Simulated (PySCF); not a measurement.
Exercise with solution: chemical shift, span and skew from a shielding tensor

B(H)(F)2(NH3) (BF2H4N), SMILES FBF.N (of its parts, which are bonded in the computed structure), neutral, multiplicity 1. Atoms are numbered in the order given.

```xyz
8

B      0.2480    -0.4255     0.0000
H      0.2041    -1.6507     0.0000
F      0.7357     0.1532     1.1526
F      0.7357     0.1532    -1.1526
N     -1.3673     0.0673     0.0000
H     -1.8576    -0.2708    -0.8302
H     -1.8576    -0.2708     0.8302
H     -1.3993     1.0908     0.0000
```

Geometry optimised at r2SCAN-D4/def2-SVP.

GIAO shieldings from PBE0/pcSseg-1 run with PySCF, non-relativistic, no solvent. The symmetric part of the tensor of F3 has the principal values 294.7, 356.0, 360.9 ppm. The same nucleus in CFCl3 has σ = 167.2 ppm at this level (PySCF, at its B3LYP-D3(BJ)/def2-TZVP geometry).

Q: Work out the isotropic shielding, the ¹⁹F shift against CFCl3, the span and the skew.

A: 
σ(iso) = (σ11 + σ22 + σ33)/3 = 337.2 ppm. δ = σ(ref) − σ(iso) = 167.2 − (337.2) = -170.0 ppm.
Span Ω = σ33 − σ11 = 66.2 ppm. Skew κ = 3(σ(iso) − σ22)/Ω = -0.85. Tumbling in solution averages the tensor to δ; in a static solid the shielding alone would spread this spin-1/2 line over Ω.
